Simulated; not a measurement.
Harmonic frequencies (cm⁻¹) at PBE0-D4/def2-TZVP from the program: 64, 110, 146, 231, 275, 467, 468, 681, 703, 726, 729, 794, 875, 877, 2155, 2168, 2178, 2189.

Problem. Which molecule is it?
A. `C[O][GeH3]`
B. `[OH][GeH]([F])[SiH3]`
C. `[F][GeH]([F])[GeH3]`
D. `[CH3][Ge]([F])([F])[Cl]`

Solution. C.

Wall times of runs on species here: PBE0-D4/def2-TZVP vibrational analysis (4 runs), 64 s to 2.4 min each. They ran on 2 to 4 threads of AMD EPYC 7R13 or Arm Neoverse V1 (where recorded), plus one NVIDIA H100 GPU for one of the runs. Some shared hosts and GPUs; development build.
